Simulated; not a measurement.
Reactions of CH₆AlB (`[BH2][AlH][CH3]`).

Computed with an electronic-structure code on PBE0-D4/def2-TZVP structures; ΔE is electronic, products minus reactants. CCSD(T)/CBS is the MP2 limit (def2-TZVPP, def2-QZVPP) plus CCSD(T) − MP2 in def2-TZVPP, frozen cores. This one scheme is used for every species. DFT in def2-TZVPP. For Se outer-core shells are correlated without core-valence functions, which leaves a few kJ/mol of doubt a bond. Scalar relativity is left out up to krypton. Each species was taken in one conformer, which may not be the lowest. Close contacts that the SMILES don't draw, and that count in the energies: Se···B 2.31 Å in `BC(O)=[Se]`.

```csv
reaction,MP2/CBS(def2) (eV),ωB97X-V (eV),PBE-D4 (eV),CCSD(T)/CBS(def2) (eV)
`[BH2][AlH][CH3]` + `C[CH2][Zn][Cl]` → `[BH2][Zn][CH2]C` + `[CH3][AlH][Cl]`,-0.35,-0.29,-0.29,-0.28
`[BH2][AlH][CH3]` + `FC1C=C1[SiH3]` → `BC1=CC1F` + `[CH3][AlH][SiH3]`,-0.57,-0.59,-0.79,-0.57
`[BH2][AlH][CH3]` + `CO[SiH2]N[SiH2]Cl` → `[CH3][AlH][NH][SiH2]Cl` + `B[SiH2]OC`,-0.44,-0.42,-0.44,-0.42
`[BH2][AlH][CH3]` + `CN1B[SiH2]1` → `BN1B[SiH2]1` + `[CH3][AlH][CH3]`,-2.01,-1.86,-1.78,-1.90
`[BH2][AlH][CH3]` + `CN[SiH2]O` → `CN[SiH2]OC` + `[BH2][AlH2]`,1.09,0.92,0.99,1.01
`[BH2][AlH][CH3]` + `O[SiH3]` → `BO[SiH3]` + `[CH3][AlH2]`,-1.83,-1.77,-1.68,-1.76
`[BH2][AlH][CH3]` + `[SiH3]S` → `[CH3][AlH][S][SiH3]` + BH₃,-1.81,-1.61,-1.53,-1.66
`[BH2][AlH][CH3]` → `B[CH2][AlH2]`,-0.84,-0.73,-0.75,-0.75
`[BH2][AlH][CH3]` + CH₃SH → `[BH2][AlH][S]C` + CH₄,-1.33,-1.25,-1.28,-1.29
`[BH2][AlH][CH3]` + `OC(O)=[Se]` → `[CH3][AlH][OH]` + `BC(O)=[Se]`,-2.38,-1.99,-2.18,-2.21
```

Largest T1 diagnostic: 0.019, for `BC(O)=[Se]`.

Wall-clock times of runs on species here (4 to 14 atoms): PBE-D4/def2-TZVPP single point (29 runs), 0.3 to 3.8 s each on 2 to 4 threads, plus one NVIDIA H100 GPU for 2 of the runs; PBE0-D4/def2-TZVP vibrational analysis (23 runs), 1.7 s to 3.2 min each on 2 to 4 threads. They ran on various AMD EPYC, Arm Neoverse and Intel Xeon processors (where recorded). Some hosts and some GPUs were shared, so the times are rough. The program was a development build.
